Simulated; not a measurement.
Results of a calculation; reference values are marked as such.
Ionisation ladder of neptunium, from Np to Np21+. Each ion is in the ground configuration listed by NIST, and IE = E(next ion) - E(this ion). Code: a radial shooting solver on a logarithmic mesh with Libxc functionals. Model: scalar-relativistic Kohn-Sham, r2SCAN, spin-polarised, spherical densities, finite nucleus; open shells are filled with parallel spins first (spin-orbit coupling, left out, can overturn this in heavy ions); meta-GGA in the generalised Kohn-Sham scheme; Fermi nuclear charge, rms radius 5.7436 fm.

species       configuration  IE, Delta-SCF (eV)  -e(HOMO) (eV)     HOMO
Np         [Rn] 5f4 6d1 7s2                   ?          2.717    6d up
Np+        [Rn] 5f4 6d1 7s1                   ?          8.487    6d up
Np2+               [Rn] 5f5              21.415         15.128    5f up
Np3+               [Rn] 5f4              34.965         27.902    5f up
Np4+               [Rn] 5f3                   ?         42.150    5f up
Np5+               [Rn] 5f2              65.755         57.572    5f up
Np6+               [Rn] 5f1              94.569         73.993    5f up
Np7+           [Hg] 5f1 6p5              107.45         89.398    5f up
Np8+           [Hg] 5f1 6p4              120.11         105.27    5f up
Np9+           [Hg] 5f1 6p3              139.60         121.58    5f up
Np10+          [Hg] 5f1 6p2              147.63         137.86    5f up
Np11+              [Hg] 6p2              170.45         163.42    6p up
Np12+              [Hg] 6p1              184.44         177.65    6p up
Np13+                  [Hg]              236.51         228.98       6s
Np14+    [Xe] 4f14 5d10 6s1              255.25         247.62    6s up
Np15+        [Xe] 4f14 5d10              361.38         348.61       5d
Np16+         [Xe] 4f14 5d9              387.60         374.68  5d down
Np17+         [Xe] 4f14 5d8              414.16         401.09  5d down
Np18+         [Xe] 4f14 5d7              440.98         427.82  5d down
Np19+         [Xe] 4f14 5d6              467.83         454.73  5d down
Np20+         [Xe] 4f14 5d5                   ?         491.67    5d up
Np21+         [Xe] 4f14 5d4              533.93         519.99    5d up

Estimate the withheld Delta-SCF values.

Answer. Np: 5.736 eV (NIST 6.266); Np+: 9.688 eV (NIST 11.5); Np4+: 49.821 eV (NIST 48); Np20+: 505.48 eV (NIST 495).

Timing: 23 timed runs behind this took 0.24 to 3.8 s of wall time each (median 0.29 s), on one thread (processor not recorded).
